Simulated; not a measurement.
A geometry optimisation was started from the structure below. Be2Br4, start arrangement: direct bond, ends staggered.

```xyz
6

Be     0.0000     0.0000    -0.9600
Be     0.0000     0.0000     0.9600
Br     1.8706     0.0000    -2.0400
Br    -1.8706     0.0000    -2.0400
Br     0.0000     1.8706     2.0400
Br     0.0000    -1.8706     2.0400
```
Charge 0, spin multiplicity 1.

Level of theory: B3LYP (VWN5)-D3(BJ)/def2-TZVP, restricted.

After 7 energy evaluations the energy has fallen by 76.6 kcal/mol and it ends as a complex of BeBr2 + BeBr2 (closest contact Be1···Be2 3.4 Å), SMILES [Br][Be][Br].[Br][Be][Br]. Against the start: No longer counted as bonds: Be1–Be2 (1.92 → 3.37 Å). The end point (D2d): very flat minimum (lowest mode 20 cm⁻¹; its symmetry is not resolved).

Final geometry:
```xyz
6

Be     0.0000     0.0000    -1.6845
Be     0.0000     0.0000     1.6845
Br     1.9552     0.0000    -1.6587
Br    -1.9552     0.0000    -1.6587
Br     0.0000     1.9552     1.6587
Br     0.0000    -1.9552     1.6587
```

Another start of this set ends 19.6 kcal/mol lower at this level (planar, 6 bonds (2 Be with 3 neighbours, 2 Br with 1 neighbour, 2 Br with 2 neighbours); D2h). Distances between the pieces and their soft modes are only loosely converged. Bonds are judged by distance (1.2 times the sum of covalent radii, 1.32 for bridging hydrogen, 1.5 where pieces are held stiffly; atoms across a flat four-ring of two O, N, S or halogen bridges, and doubly bridged s-block atoms, are not joined).
